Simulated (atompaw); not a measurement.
Building the PAW (atompaw) potential for neptunium (Np) (PBE, scalar-relativistic).

The input file (atompaw 4.2.0.5):

```
Np 93
GGA-PBE scalarrelativistic loggrid 2001 logderivrange -3 5 201
7 7 6 5 0 0
7 0 1.5
7 1 0
6 2 1
5 3 4
0 0 0
c
c
c
c
c
c
v
c
c
c
c
c
v
c
c
c
v
c
v
3
3.00 2.45 3.00 1.90
y
4.45
n
y
2.8
n
y
0.05
n
y
-0.2
n
bloechl besselshape
4 -0.5 ultrasoft
PWSCFOUT
UPFDX 0.0125d0 UPFXMIN -7.d0 UPFZMESH 93.d0
END
```

Command:

```bash
atompaw < Np.input > Np.log
```

The program printed (summary file):

```
Completed calculations for Np (AE)

 Exchange-correlation type: GGA, Perdew-Burke-Ernzerhof

 Radial integration grid is logarithmic
 r0 =   7.4649135E-05 h =   6.9423696E-03   n =      2001 rmax =   8.0000000E+01

 Scalar relativistic calculation

 AEatom converged in  36 iterations
   nz     =  93.00
   delta  =       3.689249287530E-15

 All Electron Orbital energies:
  n  l      occupancy      energy
  1  0      2.0000000E+00 -8.7634799E+03
  2  0      2.0000000E+00 -1.6455611E+03
  3  0      2.0000000E+00 -4.1718664E+02
  4  0      2.0000000E+00 -1.0724158E+02
  5  0      2.0000000E+00 -2.4176593E+01
  6  0      2.0000000E+00 -3.8886133E+00
  7  0      1.5000000E+00 -4.9937246E-01
  2  1      6.0000000E+00 -1.3608085E+03
  3  1      6.0000000E+00 -3.3840443E+02
  4  1      6.0000000E+00 -8.1535410E+01
  5  1      6.0000000E+00 -1.6191935E+01
  6  1      6.0000000E+00 -1.9805043E+00
  7  1      0.0000000E+00 -2.3257639E-01
  3  2      1.0000000E+01 -2.7148791E+02
  4  2      1.0000000E+01 -5.6147663E+01
  5  2      1.0000000E+01 -7.9082186E+00
  6  2      1.0000000E+00 -3.6505182E-01
  4  3      1.4000000E+01 -2.9381473E+01
  5  3      4.0000000E+00 -5.2988277E-01

 Total energy
   Total                    :   -57534.45586068446573

 ---
 Completed calculations for Np (SC)

 Exchange-correlation type: GGA, Perdew-Burke-Ernzerhof

 Radial integration grid is logarithmic
 r0 =   7.4649135E-05 h =   6.9423696E-03   n =      2001 rmax =   8.0000000E+01

 Scalar relativistic calculation

 SCatom converged in   4 iterations
   nz     =  93.00
   delta  =       1.343961510461E-16

 Valence Electron Orbital energies:
  n  l      occupancy      energy
   7  0      1.5000000E+00 -4.9937246E-01
   7  1      0.0000000E+00 -2.3257638E-01
   6  2      1.0000000E+00 -3.6505182E-01
   5  3      4.0000000E+00 -5.2988277E-01

 Total energy
   Total                    :   -57534.45586068335251
   Valence                  :     -972.96209877035119

 PAW parameters:
       lmax =            3
         rc =    3.0198416647926356
        irc =         1529
   rc_shape =    2.4520577981187972
    rc_vloc =    3.0198416647926356
    rc_core =    1.9097906724503855
   Vloc: Non norm-conserving form with l= 4;e=  -5.0000E-01
   Projector type: Bloechl + Gram-Schmidt ortho.
   Bessel compensation charge shape zeroed at   2.4521E+00

 Number of basis functions     8
 No.   n  nodes  l      Energy         Cp coeff         Occ
  1    7    6    0   -0.4993725E+00 -0.1533650E+02  0.1500000E+01
  2  999    7    0    0.4450000E+01 -0.1690650E+02  0.0000000E+00
  3    7    5    1   -0.2325764E+00 -0.6763326E+02  0.0000000E+00
  4  999    6    1    0.2800000E+01 -0.1805023E+01  0.0000000E+00
  5    6    3    2   -0.3650518E+00 -0.1589423E+00  0.1000000E+01
  6  999    4    2    0.5000000E-01  0.1450936E+02  0.0000000E+00
  7    5    1    3   -0.5298828E+00  0.1023451E+02  0.4000000E+01
  8  999    2    3   -0.2000000E+00  0.1271724E+02  0.0000000E+00

 Eigenvalues of overlap operator (in the basis of projectors):
    1        1.14247544E-02
    2        1.72249316E-01
    3        6.00125406E-01
    4        6.28907282E-01
    5        1.77063895E+00
    6        9.67494938E+00
    7        1.86798057E+01
    8        6.81042443E+02

 Orbital leakage outside PAW augmentation regions
   orb  is_core?  %out_of_sphere
   1 0    T           0.00
   2 0    T           0.00
   3 0    T           0.00
   4 0    T           0.00
   5 0    T           0.00
   6 0    T           0.40
   7 0    F          73.52
   2 1    T           0.00
   3 1    T          -0.00
   4 1    T           0.00
   5 1    T           0.00
   6 1    T           3.63
   7 1    F          93.41
   3 2    T           0.00
   4 2    T           0.00
   5 2    T           0.00
   6 2    F          43.58
   4 3    T           0.00
   5 3    F           3.19

 Summary of PAW energies
   Total valence energy     :   -972.96210032878264
   Smooth energy            :     15.29764926911527
   One center               :   -988.25974959789789
   Smooth kinetic           :      7.87744243412211
   Vloc energy              :      1.23254043229171
   Smooth exch-corr         :    -14.22242513958974
   One-center xc            :   -947.94671860619667
```

Note: ghost state, extra bound levels that the all-electron valence spectrum of the same l lacks: p at -20.0 eV. A true bound ghost makes a file unfit for plane-wave use.

The run took about 16 s on one core of a shared server CPU.
